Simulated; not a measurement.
Reaction (ligand exchange at the Si–C bond): `BC[SiH](N)Cl` + CH₃SH → `CS[SiH](N)Cl` + `BC`

Gas-phase electronic energies from the program, PBE0-D4/def2-TZVP geometries. CCSD(T)/CBS adds triple-zeta CCSD(T) − MP2 to the extrapolated MP2 energy (def2 sets, frozen cores). This one scheme is used for every species. DFT in def2-TZVPP. One conformer a species, not always the lowest.

```
             level  ΔE (kJ/mol)  difference from CCSD(T)/CBS
            PBE-D4        -45.6                         -1.9
         r2SCAN-D4        -45.8                         -2.1
           PBE0-D4        -45.5                         -1.8
           ωB97X-V        -43.3                          0.4
           ωB97M-V        -42.4                          1.3
            B2PLYP        -43.3                          0.4
               PBE        -43.5                          0.2
            r2SCAN        -45.4                         -1.7
              PBE0        -43.7                          0.0
    MP2/def2-TZVPP        -43.8                         -0.1
   CCSD/def2-TZVPP        -38.8                          4.9
CCSD(T)/def2-TZVPP        -39.5                          4.2
     HF/def2-QZVPP        -42.5                          1.2
    MP2/def2-QZVPP        -46.1                         -2.4
      HF/CBS(def2)        -42.4                          1.3
    CCSD/CBS(def2)        -43.0                          0.7
       CCSD(T)/CBS        -43.7                            0
```

Largest T1 diagnostic among the species: 0.010.

The D4 term adds −3.4 kJ/mol with B3LYP and −1.8 kJ/mol with PBE0; it sums over pairs of atoms, weighted by their polarisabilities, and B3LYP, whose exchange is more repulsive, gets the larger term.

B3LYP here is the variant with VWN-RPA as its local correlation; programs differ in this.

CCSD(T)/CBS has its own doubt, a few kJ/mol and more with outer-core shells, so smaller differences from it don't rank the levels.

Wall times of runs on species here (6 to 12 atoms): PBE-D4/def2-TZVPP single point (4 runs), 0.4 to 2.6 s each on 2 to 4 threads; r2SCAN-D4/def2-TZVPP single point (4 runs), 0.65 to 4.8 s each on 2 to 4 threads; MP2/def2-QZVPP single point (2 runs), 21 to 22 s each on 4 threads; CCSD(T)/def2-TZVPP single point (4 runs), 1.4 s to 2.8 min each on 2 to 4 threads. They ran on Arm Neoverse V2 or Intel Xeon 6975P-C (where recorded). Some hosts were shared, so the times are rough. The program was a development build.
